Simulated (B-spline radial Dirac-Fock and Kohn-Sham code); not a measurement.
# Magnetic form factor of the 5f shell of Cf³⁺

System: the Cf³⁺ ion in the configuration [Rn] 5f8 7p1 (an excited configuration).

Input file task.json (cfg lists n, l and occupation; rrms is the nuclear radius in fm):

```json
{"items": [{
  "Z": 98,
  "q": 3,
  "cfg": [[1, 0, 2], [2, 0, 2], [2, 1, 6], [3, 0, 2], [3, 1, 6], [3, 2, 10], [4, 0, 2], [4, 1, 6], [4, 2, 10], [4, 3, 14], [5, 0, 2], [5, 1, 6], [5, 2, 10], [5, 3, 8], [6, 0, 2], [6, 1, 6], [7, 1, 1]],
  "A": 251,
  "rrms": 5.8435,
  "do": ["scatter"],
  "s": [0.0, 0.07, 0.08, 0.1, 0.12, 0.14, 0.17, 0.2, 0.24, 0.28, 0.34, 0.4, 0.48, 0.57, 0.68, 0.81, 0.96, 1.15, 1.36, 1.63, 1.94, 2.3, 2.74],
  "pz": [0, 0.1, 0.15, 0.22, 0.32, 0.46, 0.68, 0.99, 1.5, 2.1, 3.1, 4.6, 6.7, 9.9, 14.0, 21.0, 31.0, 46.0, 67.0, 98.0, 140.0],
  "hv_scatter": [1000, 2000, 5000, 10000, 30000, 50000, 100000, 500000]
}]}
```

Command: `python xray_run.py task.json out`

These are calculated numbers from an atomic code on a B-spline grid; the model is relativistic Hartree-Fock (Dirac-Fock) wave functions, averaged over the configuration. ⟨j_K⟩ is the integral of the 5f radial density with the spherical Bessel function j_K(4πsr), s = sin θ/λ.

```
s (Å⁻¹)     ⟨j0⟩     ⟨j2⟩    ⟨j4⟩    ⟨j6⟩
      0   1.0000   0.0000  0.0000  0.0000
   0.07   0.9519   0.0190  0.0002  0.0000
   0.08   0.9377   0.0245  0.0003  0.0000
    0.1   0.9046   0.0373  0.0007  0.0000
   0.12   0.8658   0.0519  0.0013  0.0000
   0.14   0.8223   0.0678  0.0023  0.0001
   0.17   0.7502   0.0933  0.0047  0.0002
    0.2   0.6729   0.1190  0.0082  0.0004
   0.24   0.5670   0.1512  0.0149  0.0011
   0.28   0.4633   0.1785  0.0238  0.0023
   0.34   0.3222   0.2069  0.0400  0.0054
    0.4   0.2058   0.2189  0.0580  0.0104
   0.48   0.0931   0.2125  0.0807  0.0196
   0.57   0.0183   0.1842  0.0998  0.0320
   0.68  -0.0194   0.1364  0.1108  0.0472
   0.81  -0.0213   0.0812  0.1075  0.0612
   0.96  -0.0031   0.0341  0.0892  0.0689
   1.15   0.0186   0.0033  0.0587  0.0664
   1.36   0.0278  -0.0048  0.0294  0.0537
```

Radial moments of the shell: ⟨r²⟩ = 1.369, ⟨r⁴⟩ = 3.480, ⟨r⁶⟩ = 15.34 in powers of bohr.
